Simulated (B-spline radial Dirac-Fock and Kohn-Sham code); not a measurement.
**Magnetic form factor of the 3d shell of Bh⁸⁰⁺**

System: bohrium as Bh⁸⁰⁺, configuration [Ar] 3d9 (predicted ground configuration).

Method: Dirac-Fock densities. Computed with a radial B-spline solver. ⟨j_K⟩ is the integral of the 3d radial density with the spherical Bessel function j_K(4πsr), s = sin θ/λ.

```
s (Å⁻¹)    ⟨j0⟩    ⟨j2⟩    ⟨j4⟩
      0  1.0000  0.0000  0.0000
   0.03  0.9999  0.0000  0.0000
   0.04  0.9998  0.0001  0.0000
   0.06  0.9996  0.0001  0.0000
   0.07  0.9995  0.0002  0.0000
   0.09  0.9992  0.0003  0.0000
   0.12  0.9985  0.0006  0.0000
   0.15  0.9977  0.0009  0.0000
    0.2  0.9959  0.0017  0.0000
   0.25  0.9936  0.0026  0.0000
   0.33  0.9888  0.0045  0.0000
   0.42  0.9819  0.0072  0.0000
   0.54  0.9703  0.0118  0.0001
    0.7  0.9506  0.0196  0.0002
    0.9  0.9196  0.0316  0.0004
   1.17  0.8680  0.0512  0.0012
    1.5  0.7924  0.0789  0.0030
```

Radial moments of the shell: ⟨r²⟩ = 0.01405, ⟨r⁴⟩ = 0.0003331, ⟨r⁶⟩ = 1.195e-05 in powers of bohr.
